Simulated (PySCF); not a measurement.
Species: CH8OSSi3.
Numbering: `[SiH3:1][O:2][Si@@H:3]1[SiH2:4][CH2:5][S:6]1`

Structure used (GFN2-xTB), in Å, numbered top down from 1:
```
atom  x, y, z in Å
Si1   -2.8298   -0.3358    0.0425
O2    -1.5759    0.0313    1.0132
Si3   -0.0169    0.0635    1.4464
Si4    1.4667    1.2100    0.0938
C5     2.2839   -0.5239   -0.1200
S6     1.1232   -1.6582    0.7685
H7    -2.7149    0.5360   -1.1266
H8    -2.7387   -1.7455   -0.3213
H9    -3.9879   -0.0253    0.8728
H10   -0.0999    0.0551    2.9024
H11    2.4044    2.1606    0.6998
H12    1.0543    1.7357   -1.2141
H13    2.3689   -0.8781   -1.1444
H14    3.2620   -0.6258    0.3449
```

Definitions: NICS(0) = −σiso at the ring centroid; NICS(1) = −σiso and NICS(1)zz = −σzz at ±1 Å along the ring normal z. Level: GIAO PBE0/pcSseg-1 (PySCF, non-relativistic, gas phase) on the GFN2-xTB geometry, one conformer.

Ring bond lengths (Å), with Mayer bond orders in brackets: Si3–Si4 2.312 (0.90), Si4–C5 1.929 (0.86), C5–S6 1.850 (0.99), S6–Si3 2.173 (0.99).

Question: Give the NICS values of each ring in ppm.

Answer: 
```tsv
ring	type	NICS(0)	NICS(1), two faces	NICS(1)zz, two faces	rms pucker (Å)	centre to ring atoms, mean (Å)
Si3–Si4–C5–S6	4-membered ring with S and 2 Si; formal bonds all single	-1.1	-0.7 / -1.7	7.7 / 4.9	0.05	1.46
```

Question: What can be read from them?

Answer: 
- Si3–Si4–C5–S6: mean NICS(1)zz 6.3 ppm, deshielded. Si3, Si4, C5 have four or more neighbours, so the value isn't read as a sign of a π ring current.

Question: How shielded are the nuclei of the rings and their hydrogens (means over atoms taken as equivalent)?

Answer: 
```csv
atoms,environment,σ isotropic (ppm),"principal values of the symmetric part, first atom (ppm)"
Si3,oxygen-bound silicon,340.2,"298.7, 334.5, 387.3"
Si4,SiH2 silicon,382.4,"277.8, 386.3, 483.0"
C5,sp3 carbon bound to sulfur,180.0,"164.9, 173.7, 201.4"
S6,sulfur bonded to C and Si,483.9,"282.9, 530.2, 638.6"
H10,Si–H hydrogen,25.48,"20.6, 25.1, 30.7"
H11,Si–H hydrogen,26.75,"23.1, 25.2, 32.0"
H12,Si–H hydrogen,26.53,"23.8, 24.8, 31.0"
H13,methylene hydrogen,29.62,"24.7, 27.0, 37.1"
H14,methylene hydrogen,29.41,"24.6, 27.3, 36.4"
```

Timing: the PBE0/pcSseg-1 NMR shielding run behind this (14 atoms in its input) took 31 s of wall time on one thread of Arm Neoverse V1, with a peak memory of 0.76 GiB. The host was shared, so the time is rough.
